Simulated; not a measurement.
Values are calculated unless marked as measured or tabulated.
All-electron atom: Ca5+ in [Ne] 3s2 3p3. Code: a radial shooting solver on a logarithmic mesh with Libxc functionals. Model: scalar-relativistic Kohn-Sham, Wu-Cohen GGA, spin-polarised, spherical densities, finite nucleus; open shells are filled with parallel spins first; Fermi nuclear charge, rms radius 3.4776 fm.

Normalised radial functions P(r) = r R(r), r in bohr:

| r | 2s down | 3s up | 3p up |
|---|---|---|---|
| 0.006377 | 0.2918 | 0.1142 | 0.0040 |
| 0.00914 | 0.3933 | 0.1539 | 0.0078 |
| 0.013 | 0.5134 | 0.2008 | 0.0151 |
| 0.01848 | 0.6457 | 0.2523 | 0.0286 |
| 0.02628 | 0.7673 | 0.2992 | 0.0532 |
| 0.03736 | 0.8326 | 0.3230 | 0.0959 |
| 0.05312 | 0.7692 | 0.2943 | 0.1655 |
| 0.07554 | 0.4903 | 0.1782 | 0.2682 |
| 0.1074 | -0.0568 | -0.0450 | 0.3970 |
| 0.1527 | -0.8027 | -0.3371 | 0.5140 |
| 0.2172 | -1.4858 | -0.5603 | 0.5358 |
| 0.3088 | -1.7376 | -0.5013 | 0.3525 |
| 0.4391 | -1.3917 | -0.0354 | -0.0856 |
| 0.6243 | -0.7274 | 0.6517 | -0.6486 |
| 0.8877 | -0.2223 | 1.0800 | -1.0175 |
| 1.262 | -0.0333 | 0.9080 | -0.9118 |
| 1.795 | -0.0019 | 0.4091 | -0.4719 |
| 2.552 | 0.0000 | 0.0879 | -0.1262 |
| 3.629 | 0.0000 | 0.0070 | -0.0138 |

2s down: eigenvalue -494.59 eV, 1 radial node at r = 0.104 bohr, <r> = 0.363 bohr, 90 % of the charge inside 0.565 bohr. 3s up: eigenvalue -118.85 eV, 2 radial nodes at r = 0.101, 0.448 bohr, <r> = 1.07 bohr, 90 % of the charge inside 1.57 bohr. 3p up: eigenvalue -98.314 eV, 1 radial node at r = 0.415 bohr, <r> = 1.11 bohr, 90 % of the charge inside 1.67 bohr.

The calculation behind this took 0.13 s on one thread (processor not recorded).
